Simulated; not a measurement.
Species: Ts I. Configuration: [Rn] 5f14 6d10 7s2 7p5 (a chosen configuration; the ground configuration is not known).

Method: Dirac Kohn-Sham, PBE, spin-unpolarised, spherical densities, point nucleus; open shells fill j = l - 1/2 first; computed with a radial shooting solver on a logarithmic mesh with Libxc functionals.

Energy parts (hartree):
| part | energy |
|---|---|
| total | -53840.0985 |
| kinetic | 85085.3159 |
| electron-nucleus | -156893.9527 |
| Hartree | 18746.3405 |
| exchange-correlation | -777.8022 |

Orbitals (lengths in bohr, moments of r in powers of bohr):
orbital  occ.  eigenvalue (hartree)       <r>      <r^4>   <1/r>  small-component weight
1s1/2       2             -8053.026  0.008827  4.447e-08   222.5                2.37e-01
2s1/2       2             -1676.396   0.03630  5.148e-06   60.61                5.92e-02
2p1/2       2             -1623.204   0.02787  2.650e-06   59.92                5.92e-02
2p3/2       4             -1101.985   0.04239  9.604e-06   30.31                4.26e-02
3s1/2       2             -453.6212   0.09745  0.0001902   20.58                2.07e-02
3p1/2       2             -430.7529   0.09003  0.0001536   20.30                2.07e-02
3p3/2       4             -303.4971    0.1159  0.0003873   12.43                1.57e-02
3d3/2       4             -273.3404   0.09854  0.0002304   12.32                1.56e-02
3d5/2       6             -253.2359    0.1053  0.0002871   11.32                1.47e-02
4s1/2       2             -132.8261    0.2096   0.003572   8.579                8.16e-03
4p1/2       2             -122.1241    0.2056   0.003447   8.397                8.03e-03
4p3/2       4             -85.30927    0.2523   0.007565   5.744                6.13e-03
4d3/2       4             -70.48353    0.2431   0.007040   5.576                5.89e-03
4d5/2       6             -64.94035    0.2549   0.008406   5.216                5.53e-03
4f5/2       6             -45.55765    0.2338   0.006628   5.009                5.17e-03
4f7/2       8             -43.90327    0.2393   0.007193   4.875                5.02e-03
5s1/2       2             -36.33997    0.4120    0.05013   3.933                3.17e-03
5p1/2       2             -31.58116    0.4183    0.05451   3.792                3.04e-03
5p3/2       4             -20.69567    0.5074     0.1169   2.772                2.26e-03
5d3/2       4             -14.30725    0.5310     0.1478   2.576                2.01e-03
5d5/2       6             -12.84335    0.5558     0.1772   2.426                1.87e-03
5f5/2       6              -5.19552    0.6204     0.3157   2.091                1.44e-03
5f7/2       8              -4.86017    0.6348     0.3466   2.036                1.39e-03
6s1/2       2              -7.57768    0.8185     0.7695   1.783                1.03e-03
6p1/2       2              -5.78219    0.8657     0.9858   1.659                9.18e-04
6p3/2       4              -3.23739     1.082      2.436   1.228                6.05e-04
6d3/2       4              -1.22427     1.312      5.909  0.9968                4.09e-04
6d5/2       6              -0.99631     1.399      7.807  0.9274                3.61e-04
7s1/2       2              -0.88685     1.870      22.64  0.7074                2.08e-04
7p1/2       2              -0.44836     2.212      48.63  0.5901                1.45e-04
7p3/2       3              -0.16624     3.194      235.0  0.3951                6.43e-05

The highest occupied level is 7p3/2 at -4.524 eV. The density falls to 0.001 e/bohr^3 at r = 4.89 bohr.

Timing: the calculation behind this took 0.32 s of wall time on one thread (processor not recorded).
